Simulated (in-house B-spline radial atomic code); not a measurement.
## Binding energies in neutral plutonium

NIST's tabulated ground configuration is [Rn] 5f6 7s2; each binding energy is the energy of the ion with one electron taken from that subshell, relaxed, less that of the parent. Computed with a B-spline radial code for spherical atoms: Dirac-Hartree-Fock, average of configuration, Fermi nucleus of rms radius 5.8948 fm. Energies include first-order Breit, QED and recoil terms.

```json
{"subshell": "1s", "X-ray name": "K", "binding energy (eV)": "121784", "-ε (eV)": "122687.2", "relaxation (eV)": "109.2"}
{"subshell": "2s", "X-ray name": "L1", "binding energy (eV)": "23116", "-ε (eV)": "23293.9", "relaxation (eV)": "66.5"}
{"subshell": "2p1/2", "X-ray name": "L2", "binding energy (eV)": "22269.3", "-ε (eV)": "22453.3", "relaxation (eV)": "72.5"}
{"subshell": "2p3/2", "X-ray name": "L3", "binding energy (eV)": "18058.9", "-ε (eV)": "18187.4", "relaxation (eV)": "66.0"}
{"subshell": "3s", "X-ray name": "M1", "binding energy (eV)": "5943.5", "-ε (eV)": "6006.4", "relaxation (eV)": "39.1"}
{"subshell": "3p1/2", "X-ray name": "M2", "binding energy (eV)": "5560.3", "-ε (eV)": "5624.2", "relaxation (eV)": "40.8"}
{"subshell": "3p3/2", "X-ray name": "M3", "binding energy (eV)": "4576.4", "-ε (eV)": "4625.8", "relaxation (eV)": "37.2"}
{"subshell": "3d3/2", "X-ray name": "M4", "binding energy (eV)": "3976.6", "-ε (eV)": "4026.3", "relaxation (eV)": "41.0"}
{"subshell": "3d5/2", "X-ray name": "M5", "binding energy (eV)": "3781.9", "-ε (eV)": "3827.7", "relaxation (eV)": "39.8"}
{"subshell": "4s", "X-ray name": "N1", "binding energy (eV)": "1569.2", "-ε (eV)": "1594.9", "relaxation (eV)": "19.8"}
{"subshell": "4p1/2", "X-ray name": "N2", "binding energy (eV)": "1394.8", "-ε (eV)": "1420.2", "relaxation (eV)": "20.0"}
{"subshell": "4p3/2", "X-ray name": "N3", "binding energy (eV)": "1133.2", "-ε (eV)": "1153.8", "relaxation (eV)": "18.0"}
{"subshell": "4d3/2", "X-ray name": "N4", "binding energy (eV)": "855.7", "-ε (eV)": "875.5", "relaxation (eV)": "18.4"}
{"subshell": "4d5/2", "X-ray name": "N5", "binding energy (eV)": "807.9", "-ε (eV)": "826.5", "relaxation (eV)": "17.8"}
{"subshell": "5s", "X-ray name": "O1", "binding energy (eV)": "359.9", "-ε (eV)": "370.7", "relaxation (eV)": "9.4"}
{"subshell": "5p1/2", "X-ray name": "O2", "binding energy (eV)": "289.2", "-ε (eV)": "299.4", "relaxation (eV)": "9.0"}
{"subshell": "5p3/2", "X-ray name": "O3", "binding energy (eV)": "226.7", "-ε (eV)": "235.1", "relaxation (eV)": "8.0"}
{"subshell": "5d3/2", "X-ray name": "O4", "binding energy (eV)": "120.4", "-ε (eV)": "127.6", "relaxation (eV)": "7.0"}
{"subshell": "5d5/2", "X-ray name": "O5", "binding energy (eV)": "111", "-ε (eV)": "117.7", "relaxation (eV)": "6.7"}
{"subshell": "6s", "X-ray name": "P1", "binding energy (eV)": "56.23", "-ε (eV)": "59.28", "relaxation (eV)": "2.80"}
{"subshell": "6p1/2", "X-ray name": "P2", "binding energy (eV)": "33.82", "-ε (eV)": "36.48", "relaxation (eV)": "2.50"}
{"subshell": "6p3/2", "X-ray name": "P3", "binding energy (eV)": "23.64", "-ε (eV)": "25.57", "relaxation (eV)": "1.89"}
{"subshell": "7s", "X-ray name": "-", "binding energy (eV)": "4.93", "-ε (eV)": "5.14", "relaxation (eV)": "0.19"}
{"subshell": "5f", "X-ray name": "-", "binding energy (eV)": "4.1", "-ε (eV)": "7.53", "relaxation (eV)": "3.56"}
```

Relaxation = -ε minus the binding energy without Breit, QED and recoil terms.

Emission lines follow as differences of binding energies, with λ = 12398.42 eV·Å / E:

```json
{"line": "K-L3", "holes": "1s → 2p3/2", "energy (eV)": "103725.0", "wavelength (Å)": "0.11953"}
{"line": "K-L2", "holes": "1s → 2p1/2", "energy (eV)": "99514.6", "wavelength (Å)": "0.12459"}
{"line": "K-M3", "holes": "1s → 3p3/2", "energy (eV)": "117207.5", "wavelength (Å)": "0.10578"}
{"line": "L3-M5", "holes": "2p3/2 → 3d5/2", "energy (eV)": "14277.0", "wavelength (Å)": "0.86842"}
{"line": "L2-M4", "holes": "2p1/2 → 3d3/2", "energy (eV)": "18292.7", "wavelength (Å)": "0.67778"}
{"line": "L1-M3", "holes": "2s → 3p3/2", "energy (eV)": "18539.6", "wavelength (Å)": "0.66875"}
{"line": "L3-M1", "holes": "2p3/2 → 3s", "energy (eV)": "12115.4", "wavelength (Å)": "1.0234"}
{"line": "L2-N4", "holes": "2p1/2 → 4d3/2", "energy (eV)": "21413.6", "wavelength (Å)": "0.579"}
```

(1) What screening constant σ does Moseley's law, E = (3/4)·13.6057 eV·(Z - σ)², need for K-L3?

Moseley's non-relativistic formula needs a falling, then negative, screening constant for heavy elements, because relativity binds the 1s electron more strongly than the formula allows.

(2) What does it cost to remove both a 3p3/2 and a 3p1/2 electron?

(3) What does it cost to remove both a 3s and a 3p3/2 electron?

(4) What does it cost to remove both a 2p1/2 and a 4p3/2 electron?

Results:

(1) σ = -6.82.

(2) 10224 eV, which is 87.24 eV more than the two single binding energies together.

(3) 10594 eV, which is 74.04 eV more than the two single binding energies together.

(4) 23453 eV, which is 50.74 eV more than the two single binding energies together.

Time and hardware: 40 timed runs behind this took 1.3 to 2.5 s of wall time each (median 1.5 s), on one thread (processor not recorded).
